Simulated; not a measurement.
Cartesian coordinates in Å:
```
O -1.2667 0.9708 1.4962
Ge -1.4473 -0.6482 0.7728
C -0.2864 -0.7823 -0.8101
Si 0.9912 0.5438 -0.8549
O 1.5904 0.6873 0.6742
Cl 2.5454 0.0490 -2.1191
H -0.3472 1.1307 1.7335
H -2.9328 -0.7328 0.4001
H -1.0521 -1.7329 1.7941
H 0.2042 -1.7593 -0.8041
H -0.8950 -0.7184 -1.7160
H 0.4765 1.8373 -1.3535
H 2.4198 1.1551 0.7869
```

Charge 0, multiplicity 1.

Problem. List the PBE/def2-TZVPP orbital energies in eV (the Gaussian-basis code of the program). (Estimate.)

Solution. The calculation gave: Occupied: -10804.73, -2738.89, -1780.96, -1338.03, -1191.45, -1191.44, -1191.44, -510.92, -509.86, -269.08, -249.48, -190.16, -190.02, -190.01, -162.68, -138.53, -114.14, -114.10, -114.09, -95.34, -95.27, -95.21, -30.10, -29.94, -29.93, -29.88, -29.88, -25.68, -24.13, -20.51, -17.69, -14.24, -13.57, -11.97, -10.94, -10.80, -9.87, -9.58, -9.17, -8.57, -8.48, -8.22, -7.81, -7.61, -7.37, -6.66. Lowest empty: -0.80, -0.23, 0.13, 0.21, 0.68, 1.04, 1.31, 1.44.
